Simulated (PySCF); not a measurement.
**How many f electrons in PaN?**

Unrestricted PBE0; PySCF, spin-free X2C with a Gaussian nucleus, basis sets Pa ANO-RCC-VDZP, N ANO-RCC-VDZP. The search starts from ions with several 5f fillings and holds each by maximum overlap.

The lowest solution of each spin and filling, followed along the bond (rough minima from three points):

```json
{"2Ms+1": "3", "5f population": "1.61", "⟨S²⟩ at the start": "2.02", "R at minimum (Å)": "1.77", "Te (eV)": "0.00"}
{"2Ms+1": "1", "5f population": "1.61", "⟨S²⟩ at the start": "1.03", "R at minimum (Å)": "1.77", "Te (eV)": "0.09"}
```

Solutions at the starting distance of 2.015 Å, counted from the lowest; the search is not exhaustive:

```tsv
2Ms+1	5f population	E (eV)	⟨S²⟩	⟨Lz²⟩	μ (D)
3	1.61	0.00	2.02	9.0	-6.19
3	1.52	0.00	2.05	4.0	-6.15
1	1.61	0.11	1.03	9.0	-6.10
1	1.57	0.18	1.02	4.0	-6.15
3	1.50	0.24	2.04	0.0	-5.56
3	1.76	0.86	2.04	9.9	-6.99
5	1.84	0.97	6.01	7.6	-4.04
5	1.99	1.05	6.01	5.7	-3.82
5	2.07	1.09	6.01	10.0	-4.07
3	2.03	1.10	2.13	7.6	-6.14
3	2.08	1.13	2.14	10.0	-6.14
```

Partly filled real f orbitals mix terms, so no term symbols are given. A population far from a whole number shows f orbitals mixing with d and ligand orbitals, not a clean configuration. A positive dipole means Pa(−)N(+).

These are scalar-relativistic numbers at best; spin–orbit coupling would shift them, the dissociation energy most. With d or f electrons several states lie close, and the lowest PBE0 determinant need not be the measured ground state.

Time and hardware: a run of the PySCF calculation behind this (2 atoms in its input) needed 13 min of wall time on 2 threads of Arm Neoverse V1. The host was shared, so the time is rough.
